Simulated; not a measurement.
Values are calculated unless marked as measured or tabulated.
Neutral molybdenum, 42 electrons, occupied as [Kr] 4d5 5s1 (the NIST ground configuration).

Code: a radial shooting solver on a logarithmic mesh with Libxc functionals. Model: scalar-relativistic Kohn-Sham, LDA (Slater exchange, Perdew-Zunger correlation), spin-polarised, spherical densities, finite nucleus; open shells are filled with parallel spins first (spin-orbit coupling, left out, can overturn this in heavy ions); Fermi nuclear charge, rms radius 4.4091 fm.

Energy parts (eV):
part                       energy
total                 -110056.601
kinetic                113441.573
electron-nucleus      -265371.166
Hartree                 45121.543
exchange-correlation    -3248.551

Orbitals (lengths in bohr, moments of r in powers of bohr; <r^-3> diverges for s and p1/2; r(max) is where P^2 peaks; r(90%) holds 90 % of the orbital's charge):
1s up: occ. 1; eigenvalue (eV) -19793.82; r(90%) 0.0631; <r^2> 0.001672; r(max) 0.02290
1s down: occ. 1; eigenvalue (eV) -19793.80; r(90%) 0.0631; <r^2> 0.001672; r(max) 0.02290
2s up: occ. 1; eigenvalue (eV) -2795.907; r(90%) 0.238; <r^2> 0.02792; r(max) 0.1298
2s down: occ. 1; eigenvalue (eV) -2795.441; r(90%) 0.238; <r^2> 0.02791; r(max) 0.1298
2p up: occ. 3; eigenvalue (eV) -2501.346; r(90%) 0.218; <r^-3> 2548; <r^2> 0.02195; r(max) 0.1036
2p down: occ. 3; eigenvalue (eV) -2500.982; r(90%) 0.218; <r^-3> 2548; <r^2> 0.02195; r(max) 0.1036
3s up: occ. 1; eigenvalue (eV) -474.8802; r(90%) 0.635; <r^2> 0.2117; r(max) 0.3841
3s down: occ. 1; eigenvalue (eV) -474.5373; r(90%) 0.635; <r^2> 0.2115; r(max) 0.3841
3p up: occ. 3; eigenvalue (eV) -378.3793; r(90%) 0.652; <r^-3> 424.3; <r^2> 0.2166; r(max) 0.3774
3p down: occ. 3; eigenvalue (eV) -378.0068; r(90%) 0.652; <r^-3> 424.3; <r^2> 0.2164; r(max) 0.3774
3d up: occ. 5; eigenvalue (eV) -220.8543; r(90%) 0.665; <r^-3> 56.37; <r^2> 0.2080; r(max) 0.3219
3d down: occ. 5; eigenvalue (eV) -220.3575; r(90%) 0.665; <r^-3> 56.39; <r^2> 0.2076; r(max) 0.3220
4s up: occ. 1; eigenvalue (eV) -64.8938; r(90%) 1.62; <r^2> 1.396; r(max) 0.9887
4s down: occ. 1; eigenvalue (eV) -62.4841; r(90%) 1.61; <r^2> 1.380; r(max) 0.9847
4p up: occ. 3; eigenvalue (eV) -39.1644; r(90%) 1.85; <r^-3> 60.67; <r^2> 1.771; r(max) 1.072
4p down: occ. 3; eigenvalue (eV) -36.5276; r(90%) 1.83; <r^-3> 62.01; <r^2> 1.745; r(max) 1.066
5s up: occ. 1; eigenvalue (eV) -4.8376; r(90%) 5.14; <r^2> 13.59; r(max) 2.879
4d up: occ. 5; eigenvalue (eV) -4.6533; r(90%) 3.27; <r^-3> 3.575; <r^2> 4.895; r(max) 1.396
5s down: occ. 0; eigenvalue (eV) -2.5859; r(90%) 6.11; <r^2> 18.22; r(max) 3.059
4d down: occ. 0; eigenvalue (eV) -1.7200; r(90%) 3.63; <r^-3> 3.489; <r^2> 5.923; r(max) 1.380

The highest occupied level is 4d up at -4.653 eV. Summed over all electrons, <r^2> = 55.38 bohr^2, which gives a Langevin (diamagnetic) susceptibility term of -43.9 x 10^-6 cm^3/mol. For comparison, the ionisation energy in NIST's Atomic Spectra Database is 7.092 eV (measured). In exact Kohn-Sham theory the highest level is minus the ionisation energy, but local and semilocal functionals leave it too shallow, through self-interaction and a potential that decays too fast; potentials with the right tail come closer. The electron density at the nucleus is 9.227e+04 e/bohr^3 (large components only). The spin density at the nucleus is 8.92 e/bohr^3 (1s -0.01, 2s -0.64, 3s 0.09, 4s -2.27, 5s 11.75).

The calculation behind this took 0.23 s of wall time on one thread (processor not recorded).
